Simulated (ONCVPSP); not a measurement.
PBE ONCV dataset for silver, scalar-relativistic all-electron reference.

ONCVPSP 4.0.1 input, shortened (lines: element, Z, core and valence counts, functional; n l f; lmax; l rc ep ncon nbas qcut; lloc lpopt rc5 dvloc0; l nproj debl; icmod fcfact rcfact), PBE, scalar-relativistic:

```
  Ag 47.00    6    3        4      upf
    1    0    2.00
    2    0    2.00
    2    1    6.00
    3    0    2.00
    3    1    6.00
    3    2   10.00
    4    0    2.00
    4    1    6.00
    4    2    8.00
    2
    0    1.35    0.00    5    8    9.10
    1    1.20    0.00    4    8   12.80
    2    1.75    0.00    4    9    8.30
    4    5    0.95   -1.00
    0    1    4.00
    1    2    2.40
    2    2    0.70
    2    0.65    0.75
```

In the p channel the program set the typed energies aside and used -3.559, 0.250 Ha. In the d channel the program set the typed energies aside and used -1.607, 0.250 Ha.

Results:

- Cutoffs needed: 51 Ha and 61 Ha (the cutoffs (Ha) at which the residual kinetic energy of the hardest occupied pseudo-wave falls to 1 and 0.1 mHa per electron)
- Ghost test: ghosts flagged at negative energy: s at -57.0 eV; no localised positive-energy state flagged; a true bound ghost makes a file unfit for plane-wave use
- Configuration tests: 2 of 4 tests not solved or not reliable
- rms error of d²Exc/dni dnj: 2.83 mHa without and 0.73 mHa with the model core

Generation and tests took about 2.9 s on one core of a shared server CPU.
